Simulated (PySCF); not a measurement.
A side-by-side comparison of computed properties.

First species: C4H6F4.
SMILES: `C[C@H](F)CC(F)(F)F`

Second species: C₉H₁₃P.
Cartesian coordinates in Å at the GFN2-xTB level; atoms count from 1:
```
atom  x, y, z in Å
C1     3.6203    1.0481    1.3075
C2     2.4267    0.9857    1.2350
C3     0.9936    0.8961    1.1046
P4     0.5310    0.7228   -0.7053
C5     1.2869   -0.9777   -0.9578
C6     0.7758   -1.9878   -0.0696
C7     0.3211   -2.7955    0.6900
C8    -1.2735    0.2478   -0.4720
C9    -1.8133   -0.3347   -1.7747
C10   -2.0749    1.4836   -0.0730
H11    4.6634    1.1091    1.3967
H12    0.5375    1.8115    1.4922
H13    0.6164    0.0313    1.6611
H14    1.1248   -1.2684   -1.9999
H15    2.3634   -0.8501   -0.7999
H16   -0.0561   -3.5268    1.3406
H17   -1.3431   -0.5094    0.3191
H18   -1.6519    0.3592   -2.5987
H19   -1.3266   -1.2780   -2.0120
H20   -2.8833   -0.5194   -1.6901
H21   -1.9846    2.2549   -0.8362
H22   -1.7293    1.8942    0.8736
H23   -3.1289    1.2305    0.0341
```

Levels: PBE0/pcSseg-1 for dipole moment, HOMO energy, LUMO energy and HOMO–LUMO gap; GFN2-xTB for rotational constant A and rotational constant C. Geometries: GFN2-xTB. Each structure is a single optimised conformer of the isolated species, non-relativistic unless stated. Electronic properties by PySCF.

Dipoles, sizes and rotational constants follow the conformer. The torsions of the flexible species, by atom-mapped SMILES:
- `[CH3:1][C@H:2]([F:3])[CH2:4][C:5]([F:6])([F:7])[F:8]`: C1–C2–C4–C5 -73°, C2–C4–C5–F6 -51°
- `[CH:1]#[C:2][CH2:3][P:4]([CH2:5][C:6]#[CH:7])[CH:8]([CH3:9])[CH3:10]`: C2–C3–P4–C5 67°, C3–P4–C5–C6 57°, C3–P4–C8–C9 -164°

| property | column X | column Y |
| --- | --- | --- |
| dipole moment | 1.24 D | 0.84 D |
| HOMO energy | -6.89 eV | -9.72 eV |
| LUMO energy | 0.50 eV | 1.53 eV |
| HOMO–LUMO gap | 7.39 eV | 11.25 eV |
| rotational constant A | 1.451 GHz | 3.518 GHz |
| rotational constant C | 0.669 GHz | 1.125 GHz |

Task: Which column belongs to which species?

Result: Column X is the second species and column Y the first. The first has 14 atoms and 66 electrons, the second 23 and 82.

Task: How does each property change from the first species to the second?

Result: dipole moment +0.40 D; HOMO energy +2.83 eV; LUMO energy -1.03 eV; HOMO–LUMO gap -3.86 eV; rotational constant A -2.067 GHz; rotational constant C -0.456 GHz.

On the first: A dipole of 0.84 D is allowed in C1, and pure rotational transitions are dipole-allowed. The dipole matches unit charges of opposite sign 0.17 Å apart (1 e·Å = 4.8032 D).

On the second: The dipole matches unit charges of opposite sign 0.26 Å apart (1 e·Å = 4.8032 D). A dipole of 1.24 D is allowed in C1, and pure rotational transitions are dipole-allowed.

Of two timed runs behind this (PBE0/pcSseg-1 NMR shielding; inputs of 14 to 23 atoms), the shorter took 74 s of wall time and the longer 3.5 min, on one thread of Intel Xeon at 2.5 GHz (where recorded). Some hosts were shared with other jobs, which can slow a run.
